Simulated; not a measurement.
# Nudged elastic band run: CH₅Cl₂Ga

Input:

```yaml
crystal:
  periodic: [false, false, false]
  atoms:
    - { symbol: Ga, position_ang: [0.020195, 0.073631, 0.37849] }
    - { symbol: C, position_ang: [0.022674, 0.357369, 2.297493] }
    - { symbol: H, position_ang: [-0.914543, -0.010155, 2.739184] }
    - { symbol: H, position_ang: [0.881177, -0.152357, 2.757848] }
    - { symbol: H, position_ang: [0.106735, 1.436473, 2.500209] }
    - { symbol: Cl, position_ang: [1.826147, -0.142178, -0.770176] }
    - { symbol: Cl, position_ang: [-1.774271, 0.144528, -0.810211] }
    - { symbol: H, position_ang: [-0.659384, -2.380886, 0.519266] }
    - { symbol: H, position_ang: [0.06097, -2.485526, 0.742398] }
basis:
  gaussian: { orbitals: def2-SVP }
hamiltonian:
  xc: r2scan
neb:
  order_check: false
  images: 9
  f_tol: 0.05
  max_iterations: 60
  initial_path: linear
  final_atoms:
    - { symbol: Ga, position_ang: [-0.10162743, -0.75228313, -0.46179556] }
    - { symbol: C, position_ang: [-9.019e-05, -0.16996134, 2.50995615] }
    - { symbol: H, position_ang: [-0.93722619, 0.39978361, 2.50286869] }
    - { symbol: H, position_ang: [0.435884, -0.17171412, 3.51839464] }
    - { symbol: H, position_ang: [0.72646474, 0.29996688, 1.82912926] }
    - { symbol: Cl, position_ang: [1.6377161, 0.39754624, -0.97169133] }
    - { symbol: Cl, position_ang: [-1.94862117, 0.33041504, -0.55339465] }
    - { symbol: H, position_ang: [-0.04463277, -2.27757892, -0.24614161] }
    - { symbol: H, position_ang: [-0.19816711, -1.21527525, 2.22717542] }
```

Launched with:

```bash
$ dft run input.yaml --threads 4 --pin off --max-ram 5120MiB --backend cpu --events-out ev --progress --plain --runs-dir out
```

Output, in part (warnings, iteration lines, the closing report on the highest movable image, with atoms numbered from 0):

```
NEB end point (image 0): max|allowed force component| = 2.189e-3 eV/Å (the criterion of neb.relax_end_points is 1.000e-2)
NEB end point (image 10): max|allowed force component| = 1.535e-2 eV/Å (the criterion of neb.relax_end_points is 1.000e-2)
NEB iter   1: max|band force component| = 1.016e1 eV/Å  barrier→ = 5.5302 eV  barrier← = 5.8772 eV  Δτ_max = 0.2000 Å  (307 SCF iters)
NEB iter   2: max|band force component| = 3.220e0 eV/Å  barrier→ = 2.5331 eV  barrier← = 2.8801 eV  Δτ_max = 0.2000 Å  (305 SCF iters)
NEB iter   3: max|band force component| = 4.566e0 eV/Å  barrier→ = 2.1368 eV  barrier← = 2.4838 eV  Δτ_max = 0.1006 Å  (288 SCF iters)
NEB iter   4: max|band force component| = 1.242e0 eV/Å  barrier→ = 1.7533 eV  barrier← = 2.1003 eV  Δτ_max = 0.2000 Å  (263 SCF iters)
NEB iter   5: max|band force component| = 2.046e0 eV/Å  barrier→ = 1.8417 eV  barrier← = 2.1887 eV  Δτ_max = 0.1003 Å  (266 SCF iters)
NEB iter   6: max|band force component| = 2.896e-1 eV/Å  barrier→ = 1.7414 eV  barrier← = 2.0884 eV  CI = image 5  Δτ_max = 0.0846 Å  (265 SCF iters)
NEB iter   7: max|band force component| = 2.282e-1 eV/Å  barrier→ = 1.7257 eV  barrier← = 2.0727 eV  CI = image 5  Δτ_max = 0.0321 Å  (266 SCF iters)
NEB iter   8: max|band force component| = 4.210e-2 eV/Å  barrier→ = 1.7243 eV  barrier← = 2.0713 eV  CI = image 5  Δτ_max = 0.0000 Å  (516 SCF iters)
Total energy: -78525.07718576 eV, -2885.7433603677 hartree
Atom 0 at    -0.149303    -0.368856     0.101755 Å, force    -0.015895     0.012275     0.004378 eV/Å
Atom 1 at     0.047688    -0.065430     2.199400 Å, force    -0.018986     0.030816    -0.017873 eV/Å
Atom 2 at    -0.925926     0.012813     2.703438 Å, force     0.000191    -0.016114    -0.012419 eV/Å
Atom 3 at     0.761068    -0.621445     2.829811 Å, force     0.010772     0.004497     0.025282 eV/Å
Atom 4 at     0.476997     0.946599     2.090597 Å, force     0.032007    -0.007315     0.008194 eV/Å
Atom 5 at     1.660936     0.084653    -0.944076 Å, force     0.000843    -0.003424    -0.002832 eV/Å
Atom 6 at    -2.069238     0.258598    -0.595764 Å, force    -0.014993     0.008928    -0.005453 eV/Å
Atom 7 at    -0.184521    -2.047779     0.555306 Å, force     0.037601    -0.007277     0.005360 eV/Å
Atom 8 at    -0.048001    -1.358252     1.414034 Å, force    -0.031539    -0.022386    -0.004638 eV/Å
Dipole moment:     0.062223    -0.137749     0.611668 e Å
```

The run converged. The order of the stationary point at the top wasn't checked. The orbitals stay closed-shell, which can raise the energy where a bond breaks towards radicals; this wasn't checked here.

Final band (atoms are numbered from 1 in the order of the input):

```csv
image,path coordinate (Å),energy (eV),Ga1–C2 (Å),H8–H9 (Å),Ga1–H8 (Å)
0,0.00,0.00,1.94,0.76,2.55
1,0.47,0.01,1.94,0.76,2.55
2,0.94,0.03,1.94,0.76,2.51
3,1.41,0.18,1.94,0.76,2.28
4,1.88,0.79,1.99,0.81,1.99
5,2.35,1.72,2.13,1.11,1.74
6,2.83,0.61,2.37,1.55,1.59
7,3.31,-0.14,2.70,1.94,1.54
8,3.79,-0.32,2.92,2.35,1.54
9,4.27,-0.34,3.02,2.60,1.54
10,4.75,-0.35,3.03,2.70,1.54
```

Time of the run: 3.1 min on 4 threads of Arm Neoverse V1 (shared host), peak memory 0.19 GiB.
